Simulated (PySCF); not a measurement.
# Calculated properties of `[SiH3]/C(=C(/F)C#N)F`

Compound: C3H3F2NSi.
Structure used (GFN2-xTB), in Å, numbered top down from 1:
```xyz
10
C3H3F2NSi angstrom
N      1.3439    2.4621   -0.0522
C      1.3493    1.3167   -0.0232
C      1.3760   -0.0963    0.0177
F      2.6056   -0.6491    0.0617
C      0.2472   -0.8153    0.0179
F      0.3382   -2.1543    0.0691
Si    -1.5265   -0.1164   -0.0241
H     -1.5063    1.0684   -0.8734
H     -1.8893    0.1922    1.3578
H     -2.3293   -1.2034   -0.5737
```

Among its groups: nitrile, C=C double bond, C–F bond, Si–H bond and C–Si bond.

GFN2-xTB geometry:

| Property | Result |
| --- | --- |
| Rotational constants A, B, C of the GFN2-xTB geometry | 2.598, 1.884, 1.106 GHz |

From wB97X-D/def2-SVPD ground state and vertical TDDFT (core frozen in the response) (PySCF):

| Property | Result |
| --- | --- |
| Dipole moment | 2.86 D |
| HOMO energy | -10.13 eV |
| LUMO energy | -0.24 eV |
| HOMO–LUMO gap | 9.89 eV |
| Lowest singlet excitation | 5.66 eV (219 nm, f = 0.003) |
| Strongest line among the 8 lowest singlet transitions | S2 at 6.04 eV (205 nm, f = 0.337) |
| Lowest triplet excitation (Tamm–Dancoff) | 3.63 eV |
| Static isotropic polarisability | 68.3 au |
| Electronic spatial extent ⟨r²⟩ about the centre of nuclear charge | 956 bohr² |

From PBE0/pcSseg-1 ground state and GIAO shieldings, non-relativistic (PySCF):

| Property | Result |
| --- | --- |
| Lowest Hirshfeld atomic charge | -0.18 e on N1 |
| Highest Hirshfeld atomic charge | +0.33 e on Si7 |
| 13C chemical shifts (computed TMS as zero) by class | 171.4 (C5), 140.7 (C3), 117.4 (C2) ppm |
| 1H chemical shifts (computed TMS as zero) by class | 4.46 (H8/H9/H10) ppm |
| Isotropic shieldings of nuclei other than C and H, by class | -72 (N1), 280 (F6), 306 (F4), 425 (Si7) ppm |
| Mayer bond orders between heavy atoms | N1–C2 2.94, C2–C3 1.02, C3–F4 0.99, C3–C5 1.64, C5–F6 0.94, C5–Si7 0.84 |

Monoisotopic mass from the formula: 119.0003 u.

S1 lies 4.23 eV below the HOMO–LUMO gap; its leading configuration is HOMO→LUMO+1, weight 0.94. No computed singlet falls in the visible range (750 to 380 nm, 1.65 to 3.26 eV); S1 lies 2.40 eV above its blue end. The rotational constants make it an asymmetric top with κ = (2B − A − C)/(A − C) = 0.04, midway between the prolate (−1) and oblate (+1) limits. The principal polarisabilities are 49.3, 67.7 and 88.0 au; their mean is the isotropic value.

Isolated species at its GFN2-xTB geometry, gas phase. GFN2-xTB frequencies show an imaginary mode (28i cm⁻¹), so this geometry is no minimum at that level. NMR classes are plain means over equivalent atoms (diastereotopic ones count apart unless rotation or inversion swaps them), as if these changed places fast; in this geometry the members of some classes differ.

For the NMR shielding job (PBE0/pcSseg-1), on one thread of an Intel Xeon at 2.70 GHz, no GPU, shared host with 64 logical CPUs at a one-minute load of 61, this took 35 s (grids of density and orbitals included) and 0.69 GiB of memory at its peak.
